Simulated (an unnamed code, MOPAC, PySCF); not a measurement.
C5H11BiO2, SMILES `[OH][Bi]([OH])[CH]1CCCC1`, neutral singlet in the gas phase. In the def2 sets core potentials replace the inner electrons of Bi.

Cartesian coordinates (Å):
SMILES: [OH][Bi]([OH])[CH]1CCCC1
```xyz
19

O      2.8808     1.7923     1.0003
Bi     2.5459    -0.2632     0.7418
O      3.2832    -0.5383    -1.2036
C      0.4139     0.0595     0.0122
C     -0.2615    -1.1932    -0.5370
C     -1.7543    -0.8189    -0.5889
C     -1.9461     0.2986     0.4653
C     -0.5579     0.5280     1.0908
H      2.3560     2.3042     0.3723
H      2.7621    -0.0329    -1.8398
H      0.4915     0.8250    -0.7830
H      0.1457    -1.5148    -1.5074
H     -0.1148    -2.0360     0.1633
H     -2.4010    -1.6895    -0.4025
H     -2.0135    -0.4471    -1.5921
H     -2.2975     1.2235    -0.0172
H     -2.6989     0.0375     1.2242
H     -0.4489    -0.1019     1.9928
H     -0.3846     1.5671     1.4086
```
Charge 0, multiplicity 1.

All levels are single points at this geometry (PBE0-D3(BJ)/def2-SVP); Pople sets use spherical d functions. Orbital energies aren't observables, and empty levels follow the basis.

PBE-D3(BJ)/def2-TZVP in the unnamed code gives dipole (D) = 3.12.

**Question.** Estimate the dipole (D) from each of these levels: B3LYP-D3(BJ)/def2-TZVP in the unnamed code; CAM-B3LYP-D3(BJ)/def2-TZVP in the unnamed code; B3LYP/6-31G* (LANL2DZ on Bi) in PySCF; AM1 in MOPAC; PM3 in MOPAC.

**Answer.** 
```csv
level,dipole (D)
B3LYP-D3(BJ)/def2-TZVP in the unnamed code,3.32
CAM-B3LYP-D3(BJ)/def2-TZVP in the unnamed code,3.42
B3LYP/6-31G* (LANL2DZ on Bi) in PySCF,3.32
AM1 in MOPAC,10.38
PM3 in MOPAC,3.49
```
